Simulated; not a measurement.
Results of a calculation; reference values are marked as such.
Cl IV, 14 electrons, occupied as [He] 2s2 2p5 3s2 3p2 4s1 (not the ground configuration).

Code: a radial shooting solver on a logarithmic mesh with Libxc functionals. Model: non-relativistic Kohn-Sham, BLYP, spin-polarised, spherical densities, point nucleus; open shells are filled with parallel spins first.

Energy parts (hartree):
part                       energy
total                  -448.91985
kinetic                 448.49698
electron-nucleus      -1035.09244
Hartree                 163.32057
exchange-correlation    -25.64497

Orbitals (lengths in bohr, moments of r in powers of bohr; r(max) is where P^2 peaks; r(90%) holds 90 % of the orbital's charge):
orbital  occ.  eigenvalue (hartree)      <r>  r(90%)   r(max)
1s up       1             -104.3654  0.09139   0.163  0.05991
1s down     1             -104.2592  0.09132   0.163  0.05989
2s up       1             -12.16273   0.4356   0.678   0.3582
2s down     1             -11.99322   0.4370   0.681   0.3593
2p up       3             -10.09644   0.3923   0.647   0.2950
2p down     2              -9.89755   0.3945   0.651   0.2965
3s up       1              -2.59239    1.299    1.92    1.155
3s down     1              -2.45586    1.316    1.95    1.162
3p up       2              -2.06718    1.371    2.07    1.195
3p down     0              -1.93685    1.398    2.12    1.208
3d up       0              -1.29511    1.508    2.40    1.203
3d down     0              -1.18619    1.558    2.49    1.227
4s up       1              -0.90078    3.030    4.31    2.860
4p up       0              -0.75134    3.307    4.74    3.119
4f up       0              -0.40911    4.095    6.07    3.558

The highest occupied level is 4s up at -24.511 eV. The configuration is held as typed, so some empty levels lie below it. The spin density at the nucleus is 3.875 e/bohr^3 (1s -1.850, 2s 1.394, 3s 0.375, 4s 3.957), a Fermi contact field of 203 T. Spin moment in Bohr magnetons: 4. Summed over all electrons, <r^2> = 19.98 bohr^2, which gives a Langevin (diamagnetic) susceptibility term of -15.8 x 10^-6 cm^3/mol. The density falls to 0.001 e/bohr^3 at r = 4.06 bohr. Virial ratio -V/T = 2.00094. The electron density at the nucleus is 3255 e/bohr^3.

Cost: the run behind this took 0.1 s of wall time on one thread (processor not recorded).
